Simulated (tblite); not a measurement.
HO$_{3}$S, charge -1, singlet, geometry from GFN2-xTB (a state made from the parent by changing its charge); GFN1-xTB (tblite).

Here is a job for tblite.
```
$ tblite run mol.xyz --method gfn1 --charge -1 --spin 0 --grad --json tblite.json --no-restart

# file mol.xyz
5

O     -0.30337657     1.37094129     0.14916757
S     -0.22682072    -0.02602722    -0.35122204
O     -0.98528832    -0.96344190     0.49967529
O      1.51716200    -0.40113072    -0.00777511
H      1.80115449     0.36548603     0.49101065
```

Q: Predict the main parts of the log of this tblite run.

A: 
```
xTB calculator
 | screened Coulomb repulsion
 | Coulomb electrostatics
 |  * isotropic Klopman-Ohno-Mataga-Nishimoto electrostatics
 |  * onsite third-order electrostatics
 | DFT-D3(BJ) dispersion correction

halogen bonding energy    0.0000000000000E+00 Eh
repulsion energy          5.9364304889662E-02 Eh
dispersion energy        -1.1388377990150E-03 Eh
number of electrons       2.6000000000000E+01 e
integral cutoff           1.9731147476801E+01 bohr

------------------------------------------------------------
  cycle        total energy    energy error   density error
------------------------------------------------------------
      1     -17.47314831147  -1.7531374E+01   9.7776448E-01
      2     -17.91097864064  -4.3783033E-01   5.6279953E-01
      3     -18.16305358389  -2.5207494E-01   4.7147181E-01
      4     -18.53125510233  -3.6820152E-01   4.6612930E-02
      5     -18.53318987754  -1.9347752E-03   3.2712709E-02
      6     -18.53487841655  -1.6885390E-03   7.4124125E-03
      7     -18.53499815103  -1.1973448E-04   2.6018835E-03
      8     -18.53500691277  -8.7617458E-06   1.3872874E-03
      9     -18.53501192322  -5.0104443E-06   1.8954142E-05
     10     -18.53501192385  -6.3237948E-10   4.3645949E-06
------------------------------------------------------------

electronic energy        -1.8593237390939E+01 Eh
total energy             -1.8535011923848E+01 Eh

Post processing:
 | Mayer-Wiberg bond orders

[Info] Tight-binding results written to 'tblite.txt'
[Info] JSON dump of results written to 'tblite.json'
```
